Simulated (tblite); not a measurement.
Species: C6H5F2O (charge +1).
Atom-mapped SMILES: `[F:1][CH2:2][c:3]1[cH:4][o+:5][cH:6][c:7]([F:8])[cH:9]1` (hydrogens: H10, H11 on C2; H12 on C4; H13 on C6; H14 on C9)
Bond orders are those of one Lewis drawing.

Computed with GFN2-xTB (tblite), gas phase: Langevin dynamics at 300 K from the optimised GFN2-xTB geometry, time step 0.5 fs, friction 0.01 fs⁻¹, 2000 steps.

Start geometry:
```
atom  x, y, z in Å
F1     -2.808   -0.700    0.094
C2     -2.047    0.411   -0.074
C3     -0.594    0.056   -0.014
C4     -0.198   -1.264    0.193
O5      1.056   -1.613    0.253
C6      2.025   -0.752    0.124
C7      1.741    0.595   -0.087
F8      2.721    1.453   -0.216
C9      0.413    1.014   -0.159
H10    -2.307    0.849   -1.048
H11    -2.314    1.121    0.719
H12    -0.907   -2.078    0.316
H13     3.031   -1.153    0.191
H14     0.188    2.060   -0.323
```

The statistics below take the 31 frames saved every 25 fs from 250 to 1000 fs; their kinetic temperature (all 3N coordinates) averages 293 K.

**Question.** Give the mean, spread and extremes of the bond lengths.

**Answer.** 
```csv
bond,start (Å),mean (Å),standard deviation (Å),shortest (Å),longest (Å)
F1–C2,1.357,1.363,0.032,1.307,1.430
C2–C3,1.497,1.498,0.032,1.433,1.568
C3–C4,1.394,1.402,0.024,1.355,1.471
C4–O5,1.303,1.306,0.015,1.274,1.350
O5–C6,1.302,1.299,0.022,1.252,1.344
C6–C7,1.393,1.394,0.029,1.343,1.447
C7–F8,1.309,1.317,0.021,1.273,1.361
C7–C9,1.395,1.394,0.029,1.334,1.458
C3–C9,1.397,1.401,0.026,1.344,1.452
C2–H10,1.099,1.104,0.032,1.042,1.171
C2–H11,1.098,1.105,0.024,1.045,1.151
C4–H12,1.086,1.088,0.024,1.037,1.151
C6–H13,1.085,1.090,0.039,1.028,1.170
C9–H14,1.082,1.088,0.036,1.016,1.150
```

**Question.** Give the same statistics for bond angles, one of each kind among heavy atoms.

**Answer.** 
```tsv
angle	start (°)	mean (°)	standard deviation (°)	smallest (°)	largest (°)
F1–C2–C3	110.2	109.9	3.2	103.8	118.2
C2–C3–C4	120.4	120.1	3.2	112.9	126.7
C2–C3–C9	122.2	122.4	2.8	116.3	128.0
C4–C3–C9	117.4	117.2	2.3	113.5	122.1
C3–C4–O5	122.3	121.7	2.5	117.3	128.4
C4–O5–C6	122.3	122.3	2.6	117.6	128.0
O5–C6–C7	120.2	120.2	2.7	115.5	125.8
C6–C7–F8	119.8	119.7	3.0	113.9	127.1
C6–C7–C9	119.5	119.3	2.6	115.1	124.2
F8–C7–C9	120.7	120.7	3.1	114.8	127.8
C3–C9–C7	118.4	118.3	2.6	111.6	122.7
```

**Question.** Follow the torsion F1–C2–C3–C4 through every second one of these frames.

**Answer.** 
```tsv
t (fs)	F1–C2–C3–C4 (°)
250	-30
300	-26
350	-21
400	-18
450	1
500	2
550	-1
600	-18
650	-9
700	-16
750	-21
800	-12
850	11
900	14
950	15
1000	30
```

Largest departure from the start value over all these frames: F1–C2–C3–C4 30° (start 0°).

**Question.** How widely does the potential energy scatter, against a harmonic estimate?

**Answer.** Mean 0.49 eV above the start, standard deviation 0.105 eV, range 0.34 to 0.72 eV. For 36 classical harmonic modes at 300 K the canonical values are 36kT/2 = 0.47 eV and kT·√(36/2) = 0.110 eV.

The run is classical and short, so these are rough statistics of one trajectory.

What follows is the cost of the whole dynamics run. On INTEL XEON PLATINUM 8581C at 2.10 GHz, one thread, on a shared host, this took 11 s and 0.18 GiB of memory at its peak.

Hardware: one thread of Intel Xeon Platinum 8581C. The machine was shared with other jobs.
